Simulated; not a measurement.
A set of 12 reactions (germylene loss), with CCSD(T)/CBS values in kJ/mol:

```
                                                 reaction     ΔE
               `C=C[SiH2][GeH3]` → `C=C[SiH3]` + `[GeH2]`  188.0
                            `[Cl][GeH3]` → HCl + `[GeH2]`  237.5
`[OH][GeH]([GeH3])[GeH3]` → `[OH][GeH2][GeH3]` + `[GeH2]`  204.7
    `[SiH3][SiH2][NH][GeH3]` → `N[SiH2][SiH3]` + `[GeH2]`  180.2
                     `S=C=[N][GeH3]` → `N=C=S` + `[GeH2]`  219.9
                      `O=C[BH][GeH3]` → `BC=O` + `[GeH2]`  171.0
           `O[SiH](F)[O][GeH3]` → `O[SiH](O)F` + `[GeH2]`  208.2
                     `O=C=[N][GeH3]` → `N=C=O` + `[GeH2]`  210.7
                   `OC(O)[O][GeH3]` → `OC(O)O` + `[GeH2]`  195.9
         `F[CH2][GeH2][GeH3]` → `F[CH2][GeH3]` + `[GeH2]`  203.2
       `Cl[SiH](Cl)[O][GeH3]` → `O[SiH](Cl)Cl` + `[GeH2]`  212.1
              `C[S][AlH][GeH3]` → `C[S][AlH2]` + `[GeH2]`  203.7
```

Gas-phase electronic energies from the program, PBE0-D4/def2-TZVP geometries. CCSD(T)/CBS adds triple-zeta CCSD(T) − MP2 to the extrapolated MP2 energy (def2 sets, frozen cores). This one scheme is used for every species. Functionals use def2-TZVPP. B3LYP here is the variant with VWN-RPA as its local correlation; programs differ in this. For Ge outer-core shells are correlated without core-valence functions, which leaves a few kJ/mol of doubt a bond. Scalar relativity is left out up to krypton. Each species was taken in one conformer, which may not be the lowest.

Q: Give the mean, mean absolute and largest difference (level minus CCSD(T)/CBS, kJ/mol) for: B3LYP-D4, B2PLYP, PBE, r2SCAN, PBE0, B3LYP, HF/def2-TZVPP, MP2/def2-TZVPP, SCS-MP2/def2-TZVPP, CCSD/def2-TZVPP, CCSD(T)/def2-TZVPP, MP2/def2-QZVPP, SCS-MP2/def2-QZVPP, HF/CBS(def2). (An estimate is asked.)

A: the program gave:
```json
{"level": "B3LYP-D4", "mean": "-15.6", "mean absolute": "15.6", "largest": "-18.6"}
{"level": "B2PLYP", "mean": "-8.8", "mean absolute": "8.8", "largest": "-12.8"}
{"level": "PBE", "mean": "-12.1", "mean absolute": "12.1", "largest": "-22.2"}
{"level": "r2SCAN", "mean": "10.5", "mean absolute": "10.5", "largest": "16.1"}
{"level": "PBE0", "mean": "-1.2", "mean absolute": "5.2", "largest": "-9.0"}
{"level": "B3LYP", "mean": "-27.8", "mean absolute": "27.8", "largest": "-32.8"}
{"level": "HF/def2-TZVPP", "mean": "-23.0", "mean absolute": "23.0", "largest": "-40.0"}
{"level": "MP2/def2-TZVPP", "mean": "20.8", "mean absolute": "20.8", "largest": "26.6"}
{"level": "SCS-MP2/def2-TZVPP", "mean": "7.0", "mean absolute": "8.0", "largest": "15.3"}
{"level": "CCSD/def2-TZVPP", "mean": "0.0", "mean absolute": "2.7", "largest": "4.5"}
{"level": "CCSD(T)/def2-TZVPP", "mean": "4.8", "mean absolute": "4.8", "largest": "6.9"}
{"level": "MP2/def2-QZVPP", "mean": "17.8", "mean absolute": "17.8", "largest": "22.8"}
{"level": "SCS-MP2/def2-QZVPP", "mean": "4.8", "mean absolute": "6.7", "largest": "12.6"}
{"level": "HF/CBS(def2)", "mean": "-23.7", "mean absolute": "23.7", "largest": "-41.7"}
```

The largest T1 diagnostic in the set is 0.021, for `BC=O` (customary mark 0.02).

CCSD(T)/CBS is a level of theory with its own doubt, and the functionals carry their triple-zeta basis error, so these figures describe this set and don't rank the functionals.

Wall times of runs on species here (2 to 13 atoms): PBE0-D4/def2-TZVPP single point (25 runs), 0.2 to 28 s each on 2 to 4 threads; B3LYP-D4/def2-TZVPP single point (25 runs), 0.25 to 30 s each on 2 to 4 threads; MP2/def2-QZVPP single point (16 runs), 4.5 to 35 s each on 2 to 4 threads, plus one NVIDIA H100 GPU for 2 of the runs; CCSD(T)/def2-QZVPP single point (9 runs), 0.95 s to 1.9 min each on 2 threads, plus one NVIDIA H100 GPU for 6 of the runs; PBE0-D4/def2-TZVP relaxation (25 runs), 0.65 s to 1.8 min each on 2 to 4 threads, plus one NVIDIA H100 GPU for 2 of the runs; PBE0-D4/def2-TZVP vibrational analysis (18 runs), 1.5 s to 3 min each on 2 to 4 threads. They ran on various AMD EPYC, Arm Neoverse and Intel Xeon processors (where recorded). Some hosts and some GPUs were shared with other jobs. The program was a development build.
